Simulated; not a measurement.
C$_{3}$H$_{7}$Se, charge -1, singlet, at a GFN2-xTB geometry (a state made from the parent by changing its charge) (a gas-phase anion, which may not be bound at this level); PBE0/STO-3G.

Input for the program:
Input:
```yaml
crystal:
  periodic: [false, false, false]
  atoms:
    - {symbol: C, position_ang: [-0.60067683, -1.59992998, 1.03991767]}
    - {symbol: C, position_ang: [0.33862796, -0.43063257, 0.81747139]}
    - {symbol: C, position_ang: [1.73280627, -0.89550214, 0.44438238]}
    - {symbol: Se, position_ang: [-0.38047980, 0.76682517, -0.58379443]}
    - {symbol: H, position_ang: [-0.23341993, -2.23811967, 1.84917560]}
    - {symbol: H, position_ang: [-0.67734157, -2.19179644, 0.12915845]}
    - {symbol: H, position_ang: [-1.59536674, -1.24037462, 1.29536292]}
    - {symbol: H, position_ang: [0.38319247, 0.18624640, 1.72176246]}
    - {symbol: H, position_ang: [2.15529599, -1.51701824, 1.23954418]}
    - {symbol: H, position_ang: [1.69574969, -1.47541176, -0.47648536]}
    - {symbol: H, position_ang: [2.38365884, -0.03919325, 0.27986375]}
basis:
  gaussian:
    orbitals: STO-3G
hamiltonian:
  xc: pbe0
total_charge: -1
```

Problem. What does the program print? Leave out banner, timings and long lists.

Solution. 
```
Functional definition: PBE0
493 factors; integrals over basis functions are off by at most 2.8e-5 eV
mean field evaluation 1: about -67794.5101 eV, gradient 2.9e1 eV
mean field evaluation 2: about -67794.5103 eV, gradient 3.3e1 eV
mean field evaluation 4: about -67798.0574 eV, gradient 1.1e0 eV
mean field evaluation 8: about -67798.0364 eV, gradient 1.1e-3 eV
mean field -67798.03644925 eV, -2491.5318843503 hartree, gradient 3.4e-6 eV, S^2 0.000000; 0 other end points of the search recorded, 0 dependent functions left out
reference -67798.03646661 eV, -2491.5318849882 hartree; 30, 30 occupied and 10, 10 virtual orbitals, 493 factors
Total energy: -67798.03646661 eV, -2491.5318849882 hartree
```
